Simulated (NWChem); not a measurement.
```tsv
	SMILES	formula	geometry optimised at
A	CB(N)Cl	CH5BClN	PBE0/def2-SVP
B	[CH3][Al]([NH2])[Cl]	CH5AlClN	PBE0/def2-SVP
C	[CH3][In]([NH2])[Cl]	CH5ClInN	PBE0/def2-SVP
D	[CH3][Al]([F])[F]	CH3AlF2	PBE0/def2-SVP
```

Rank by lowest singlet excitation energy, lowest first, as NWChem gives it at CAM-B3LYP/def2-SVPD, TDA; def2 core potentials past Kr. Flexible species stand in one conformer each, which need not be the lowest.

C (5.32 eV), B (6.19 eV), A (7.29 eV), D (7.70 eV)
